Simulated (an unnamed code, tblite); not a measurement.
Cost and result up the ladder for [(Me)3Hf]2S (C6H18Hf2S) (27 atoms). Charge 0, multiplicity 1. Geometry: r2SCAN-D4/def2-SVP.

```tsv
atom	x (Å)	y (Å)	z (Å)
Hf1	1.208	1.059	1.103
C2	1.634	2.329	2.859
C3	3.070	0.974	-0.088
C4	0.790	-0.966	1.888
S5	-0.728	1.884	-0.148
Hf6	-1.539	-0.189	-1.170
C7	0.167	-1.465	-1.766
C8	-2.683	0.223	-3.013
C9	-2.871	-1.370	0.142
H10	2.468	1.901	3.451
H11	1.933	3.354	2.568
H12	0.764	2.420	3.535
H13	2.915	1.141	-1.170
H14	3.773	1.755	0.264
H15	3.587	0.001	0.024
H16	0.564	-0.900	2.971
H17	-0.059	-1.498	1.419
H18	1.677	-1.620	1.778
H19	1.148	-1.171	-1.345
H20	0.275	-1.443	-2.869
H21	-0.003	-2.519	-1.475
H22	-2.075	0.737	-3.782
H23	-3.048	-0.723	-3.461
H24	-3.570	0.856	-2.819
H25	-3.917	-1.280	-0.217
H26	-2.863	-1.044	1.198
H27	-2.617	-2.447	0.126
```

The unnamed code on 4 threads of Arm Neoverse V2 on a shared host; xTB runs through tblite. Times are rough, summed over both states, and most runs start from the orbitals of an earlier one. No level here is sound enough to serve as a yardstick. The other state is a triplet.

In the def2 sets Hf takes a core potential; there is no spin–orbit coupling. The xTB rows come from tblite. HOMO above LUMO, or a gap near zero within one spin, warns that the state may not be the lowest or that an electron is smeared out.

xTB has no spin-polarisation term.

| level | functions | wall time |
| --- | --- | --- |
| GFN1-xTB | 87 | – |
| GFN2-xTB | 69 | – |
| PBE-D4/def2-TZVP | 411 | 34 s |
| r2SCAN-D4/def2-TZVP | 411 | 74 s |

Estimate what each level gives for the vertical triplet (eV).


```csv
level,vertical triplet (eV),remarks
GFN1-xTB,2.60,–
GFN2-xTB,1.95,–
PBE-D4/def2-TZVP,3.80,gap within one spin near zero (triplet)
r2SCAN-D4/def2-TZVP,4.12,gap within one spin near zero (triplet)
```
